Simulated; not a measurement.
H4BGeN, SMILES `[BH2][Ge][NH2]` (excited triplet) (charge 0, multiplicity 3). This triplet is an excited state, 0.82 eV above the relaxed singlet at the level frozen-core CCSD(T)/cc-pVTZ.

Z-matrix (Å, degrees):
```
Ge
N 1 1.8098
H 2 1.0051 1 123.70
H 2 1.0078 3 113.63 1 -179.46
B 1 1.9931 2 118.21 3 -179.83
H 5 1.1883 1 119.96 2 -179.95
H 5 1.1975 6 127.54 1 179.97
```
Charge 0, spin multiplicity 3.

Q: Give the natural occupations of the active orbitals, the CASSCF energy and the corrected energy for SC-NEVPT2@CASSCF(6e,6o)/cc-pVTZ // PBE0-D3(BJ)/def2-TZVP, with no orbitals frozen.

A: 
The natural occupations comes out as 1.98, 1.98, 1.00, 1.00, 0.02, 0.02, the CASSCF energy comes out as -2156.8810 Ha and the corrected energy comes out as -2157.3055 Ha.
